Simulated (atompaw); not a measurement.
Cutoff test, tungsten, PAW (atompaw)

```json
{"Element": "tungsten (W)", "Generator": "atompaw 4.2.0.5", "Type": "PAW", "Functional": "PBEsol", "Relativity": "scalar-relativistic", "Frozen core": "[Xe]", "Valence charge": "20", "Reference configuration": "4f14 5d4 6s2 6p0", "Partial waves": "6s (bound): rc 3.00 bohr; 6s channel at 1.8 Ry: rc 2.50 bohr; 6p (bound, empty): rc 3.00 bohr; 6p channel at 1.9 Ry: rc 3.00 bohr; 5d (bound): rc 3.00 bohr; 5d channel at 2.7 Ry: rc 3.00 bohr; 4f (bound): rc 1.10 bohr; 4f channel at 0.9 Ry: rc 1.10 bohr", "Local potential": "troulliermartins scheme with l = 4 at 0 Ry, radius 2.15 bohr", "Core correction": "smooth core density matched at 2.80 bohr", "Augmentation charge": "besselshape compensation charge, radius 2.80 bohr; PAW radius 3.00 bohr; waves and projectors: custom rrkj gramschmidtortho"}
```

The pseudo-atom Hamiltonian at the reference potential is diagonalised in spherical Bessel functions j_l(qr) that vanish at 20 bohr, with q² up to the cutoff. All-electron valence levels (Ry): 6s -0.4223, 6p -0.0979, 5d -0.3316, 4f -2.4430.

Problem. How do the lowest levels (Ry) of each channel move with the cutoff, and are there ghosts?

Solution.

| cutoff (Ry) | s #1 | s #2 | p #1 | p #2 | d #1 | f #1 | Σ f·Δε (mRy) |
| --- | --- | --- | --- | --- | --- | --- | --- |
| 8 | -2.8677 | -0.4223 | -0.0978 | 0.0498 | -0.3152 | 0.1100 | 35807.9 |
| 18 | -7.4048 | -0.4224 | -0.0979 | 0.0498 | -0.3316 | 0.1100 | 35742.4 |
| 35 | -7.5047 | -0.4224 | -0.0979 | 0.0498 | -0.3316 | -0.6825 | 24646.2 |
| 55 | -7.5091 | -0.4224 | -0.0979 | 0.0498 | -0.3316 | -2.0259 | 5838.7 |
| 80 | -7.5093 | -0.4224 | -0.0979 | 0.0498 | -0.3316 | -2.3899 | 743.4 |
| 120 | -7.5093 | -0.4224 | -0.0979 | 0.0498 | -0.3316 | -2.4411 | 25.9 |
| 200 | -7.5093 | -0.4224 | -0.0979 | 0.0498 | -0.3316 | -2.4428 | 3.2 |
| 350 | -7.5093 | -0.4224 | -0.0979 | 0.0498 | -0.3316 | -2.4430 | 0.1 |
| 400 | -7.5093 | -0.4224 | -0.0979 | 0.0498 | -0.3316 | -2.4430 | 0.0 |

Result: ghost state, extra bound levels that the all-electron valence spectrum of the same l lacks: s at -102.2 eV (a true bound ghost makes a file unfit for plane-wave use); 10 mRy is reached at 180 Ry and 1 mRy at 260 Ry.

The atompaw run behind this took 11 s of wall time on one thread (processor not recorded). Launch command: `atompaw < W.input > W.log`.
